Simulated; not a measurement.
Question: Predict a relaxed structure of cis-OsMe2(PF3)4 (C₂H₆F₁₂OsP₄), charge 0, singlet, at r2SCAN-D4/def2-SVP.

Answer: 
```xyz
25

C     0.078    2.121   -0.141
C     0.585   -0.293   -2.025
F    -1.484   -3.071    0.503
F     0.767   -3.088    1.333
F     0.355   -3.214   -1.021
F     0.281   -0.251    3.427
F    -2.023   -0.374    2.769
F    -0.888    1.733    2.776
F    -2.815   -1.036   -1.493
F    -2.127    1.183   -2.059
F    -3.265    0.796    0.008
F     3.149   -1.111    0.364
F     2.731    0.807    1.764
F     2.942    1.066   -0.604
Os   -0.033   -0.091    0.107
P    -0.098   -2.337    0.226
P    -0.657    0.253    2.243
P    -2.060    0.191   -0.829
P     2.181    0.144    0.431
H     0.795    2.587    0.554
H    -0.888    2.611    0.061
H     0.383    2.365   -1.169
H     1.521   -0.861   -2.133
H     0.730    0.704   -2.465
H    -0.160   -0.834   -2.629
```
Point group C2 (tolerance 0.1 Å). The metal has 6 neighbours: C 2.23 Å, C 2.23 Å, P 2.25 Å, P 2.25 Å, P 2.25 Å, P 2.25 Å. This is one stationary point.

In the def2 sets Os takes a core potential; there is no spin–orbit coupling.

Timing: the r2SCAN-D4/def2-SVP relaxation behind this (25 atoms in its input) took 97 s on one NVIDIA H100 GPU, with 2 threads of AMD EPYC 7R13. Command: `dft run in.yaml --threads 2 --pin off --events-out ev --progress --plain --max-ram 32768MiB --backend cuda --devices 0, --max-vram 18GiB`. The host and GPU were shared, and the program was a development build.
